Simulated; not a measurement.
Input:

Input:
```yaml
crystal:
  periodic: [false, false, false]
  atoms:
    - {symbol: N, position_ang: [-0.00000000, -0.00000000, -0.55206952]}
    - {symbol: N, position_ang: [0.00000000, 0.00000000, 0.55206952]}
basis:
  gaussian:
    orbitals: def2-TZVP
total_charge: 1
magnetization: {spin_polarized: true, initial_magnetization: 1}
correlation: {method: mp2, electrons: outside_noble_gas}
relax: {f_tol: 0.003, max_steps: 100}
```

Q: What final total energy does it print?

A: -108.74044 Eh (MP2/def2-TZVP). The basis has 62 functions. This energy of N2+ rests on the lowest UHF solution found, which breaks the molecule's symmetry (⟨S²⟩ = 0.804; the run gives a dipole of 1.33 D perpendicular to the bond, where symmetry requires zero). It is not the MP2 energy of the symmetric X ²Σg⁺ ground state.
